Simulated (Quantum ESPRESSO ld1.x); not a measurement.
Results of a calculation; reference values are marked as such.
Q: These are the eigenvalues of the occupied orbitals of an atom or ion with whole-number occupations (eV). Level of theory: Dirac Kohn-Sham, LDA (Slater exchange, Perdew-Zunger correlation), spin-unpolarised, spherical densities, point nucleus (ld1.x of Quantum ESPRESSO 7.5).

orbital  eigenvalue
1s1/2       -119779
2s1/2      -23201.4
2p1/2      -22416.1
2p3/2      -18374.3
3s1/2      -6532.85
3p1/2      -6176.65
3p3/2      -5239.56
3d3/2      -4679.33
3d5/2      -4489.81
4s1/2      -2304.06
4p1/2      -2142.72
4p3/2      -1891.15
4d3/2      -1635.00
4d5/2      -1588.06
4f5/2      -1251.52
4f7/2      -1238.73
5s1/2      -1101.72

Which element is it, and in what charge state? The configuration may be excited. Open shells, if any, are shared by 2j + 1.

A: Z = 93, neptunium, charge +31: Np31+ in [Kr] 4d10 4f14 5s2. The list shows which subshells hold electrons but not how many an open one holds; the 1s level, -4401.8 hartree, gives Z - s = 93.8 by -(Z - s)^2/2, which with screening and relativity narrows Z to a few neighbours, and the depths of the outer levels then fix element, charge and occupations together.

The run behind this took 1.1 s on one thread (processor not recorded).
